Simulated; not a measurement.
Two members of one family (Series SiMe3X), computed with an electronic-structure code in the gas phase. The two geometries come from different levels. Binding counts from free atoms in the multiplicity of their measured ground term, without zero-point energy. The structures are stationary points that may keep the symmetry of their start.

First: Si(OMe)Me3 (singlet, charge 0, r2SCAN-D4/def2-SVP geometry).

Cartesian coordinates in Å:
```
Si 0.139 0.040 -0.343
O 0.365 1.048 0.982
C -0.197 0.823 2.248
H -1.304 0.812 2.221
H 0.113 1.635 2.927
H 0.139 -0.133 2.695
C -1.690 -0.062 -0.762
H -2.112 0.939 -0.943
H -2.274 -0.531 0.047
H -1.854 -0.664 -1.671
C 0.805 -1.675 0.037
H 1.868 -1.633 0.325
H 0.723 -2.335 -0.843
H 0.253 -2.159 0.859
C 1.102 0.844 -1.727
H 2.169 0.932 -1.462
H 0.724 1.859 -1.931
H 1.032 0.261 -2.660
```

```
                 level  HOMO (eV)  LUMO (eV)  gap (eV)  binding per atom (eV)
       PBE-D4/def2-SVP      -5.89       0.64      6.53                   4.05
      PBE-D4/def2-TZVP      -6.09       0.11      6.20                   4.04
   r2SCAN-D4/def2-TZVP      -6.41       0.84      7.25                   4.00
      PBE0-D4/def2-SVP      -7.46       1.46      8.92                   4.01
CAM-B3LYP-D4/def2-TZVP      -9.03       1.62     10.64                   4.01
```

Second: SiMe3(NHMe) (singlet, charge 0, PBE-D4/def2-SVP geometry).

```xyz
19

Si   -0.278   -0.124   -0.281
C     1.109   -0.225   -1.561
H     1.227    0.740   -2.094
H     0.893   -1.013   -2.313
H     2.084   -0.477   -1.095
C    -0.435   -1.817    0.565
H    -0.640   -2.623   -0.170
H    -1.258   -1.819    1.310
H     0.501   -2.085    1.100
C    -1.921    0.328   -1.097
H    -2.743    0.384   -0.352
H    -2.209   -0.436   -1.848
H    -1.856    1.307   -1.612
N     0.086    1.182    0.837
C     1.274    1.243    1.668
H    -0.725    1.638    1.266
H     1.218    0.649    2.615
H     2.152    0.859    1.106
H     1.521    2.289    1.955
```

**Question.** Estimate the same table for the second.

**Answer.** 
```
                 level  HOMO (eV)  LUMO (eV)  gap (eV)  binding per atom (eV)
       PBE-D4/def2-SVP      -4.76       0.60      5.36                   3.98
      PBE-D4/def2-TZVP      -5.00       0.04      5.04                   3.96
   r2SCAN-D4/def2-TZVP      -5.26       0.74      6.01                   3.91
      PBE0-D4/def2-SVP      -6.19       1.43      7.62                   3.94
CAM-B3LYP-D4/def2-TZVP      -7.78       1.56      9.33                   3.93
```

Run times: 20 timed runs behind this (inputs of 18 to 19 atoms) took 1.9 to 21 s of wall time each (median 9.8 s), on 2 to 4 threads of AMD EPYC 7R13 or Intel Xeon at 2.5 GHz. For example: PBE-D4/def2-SVP single point (2 runs, 18 to 19 atoms), 1.9 to 3.4 s each on 2 to 4 threads; PBE0-D4/def2-SVP single point (2 runs, 18 to 19 atoms), 2.7 to 4.7 s each on 2 to 4 threads; PBE-D4/def2-TZVP single point (6 runs, 18 to 19 atoms), 3.8 to 14 s each on 2 to 4 threads; PBE0-D4/def2-TZVP single point (2 runs, 18 to 19 atoms), 9.5 to 10 s each on 2 to 4 threads; r2SCAN-D4/def2-SVP relaxation (18 atoms), 20 s on 2 threads; PBE-D4/def2-SVP relaxation (19 atoms), 20 s on 4 threads. Each time covers all that its run computed. The hosts were shared, and the program was a development build.
